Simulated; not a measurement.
Computed with an electronic-structure code on PBE0-D4/def2-TZVP structures; ΔE is electronic, products minus reactants. CCSD(T)/CBS is the MP2 limit (def2-TZVPP, def2-QZVPP) plus CCSD(T) − MP2 in def2-TZVPP, frozen cores. def2 core potentials past Kr. For Ge, In outer-core shells are correlated without core-valence functions, which leaves a few kJ/mol of doubt a bond. Scalar relativity is left out up to krypton. One conformer a species, not always the lowest.

`[Cl][InH][GeH3]` + `CC[N](C)[Al]([Cl])[Cl]` → `CC[N](C)[InH][Cl]` + `[Cl][Al]([Cl])[GeH3]`  (redistribution)

```tsv
level	ΔE (kcal/mol)
HF/def2-TZVPP	27.4
HF/CBS(def2)	27.3
```

Task: What does CCSD(T)/CBS give? (Estimate.)

Result: the program gave: +22.4 kcal/mol. The listed levels differ from it by 5.0, 4.9 kcal/mol.

Largest T1 diagnostic among the species: 0.015.

In def2-TZVPP, CCSD(T) changes the Hartree–Fock value by −4.3 kcal/mol (the triples alone add −1.0 kcal/mol) and MP2 changes it by −3.5 kcal/mol. From PBE to PBE0 (25 % exact exchange), in def2-TZVPP and without D4, ΔE moves by +1.7 kcal/mol.

CCSD(T)/CBS has its own doubt, a few kJ/mol and more with outer-core shells, so smaller differences from it don't rank the levels.

Wall-clock times of runs on species here: PBE0-D4/def2-TZVP vibrational analysis (2 runs), 73 s to 2.5 min each. They ran on 2 to 4 threads of AMD EPYC 7R13 (where recorded). Some shared hosts; development build.
